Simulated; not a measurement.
Reactions of CH5GeI (`[CH3][GeH2][I]`).

Computed with an electronic-structure code on PBE0-D4/def2-TZVP structures; ΔE is electronic, products minus reactants. CCSD(T)/CBS is the MP2 limit (def2-TZVPP, def2-QZVPP) plus CCSD(T) − MP2 in def2-TZVPP, frozen cores. This one scheme is used for every species. DFT in def2-TZVPP. def2 core potentials past Kr. For Ge, I, Se outer-core shells are correlated without core-valence functions, which leaves a few kJ/mol of doubt a bond. Scalar relativity is left out up to krypton. One conformer a species, not always the lowest.

```
                                                                    reaction  ωB97X-V (eV)  HF/CBS(def2) (eV)
                             `[CH3][GeH2][I]` + H₂S → `[CH3][GeH2][SH]` + HI          0.43               0.51
`[CH3][GeH2][I]` + `[F][Al]([Cl])[SeH]` → `C[Se][Al]([F])[Cl]` + `[GeH3][I]`          0.48               0.48
                           `[CH3][GeH2][I]` + `FBF` → `CB(F)F` + `[GeH3][I]`         -0.20              -0.22
                            `[CH3][GeH2][I]` + `BO` → `B[O][GeH2][CH3]` + HI          0.60               0.61
                        `[CH3][GeH2][I]` + `C#CO` → `C#C[O][GeH2][CH3]` + HI          0.37               0.40
                           `[CH3][GeH2][I]` + H₂Se → `[CH3][GeH2][SeH]` + HI          0.31               0.37
    `[CH3][GeH2][I]` + `N[SiH2]C=[Se]` → `[CH3][GeH2][CH]=[Se]` + `N[SiH2]I`          0.08               0.15
```

Problem. Give the CCSD(T)/CBS values in the same order. (Estimate.)

Solution. Computed: 0.46, 0.52, -0.13, 0.65, 0.42, 0.32, 0.05 eV.

Largest T1 diagnostic: 0.014, for `N[SiH2]C=[Se]`.

Wall times of runs on species here (2 to 11 atoms): PBE0-D4/def2-TZVPP single point (18 runs), 0.25 to 4.1 s each; PBE0-D4/def2-TZVP vibrational analysis (14 runs), 2.9 s to 2.3 min each. They ran on 2 to 4 threads of various AMD EPYC, Arm Neoverse and Intel Xeon processors (where recorded). Some hosts were shared, and the program was a development build.
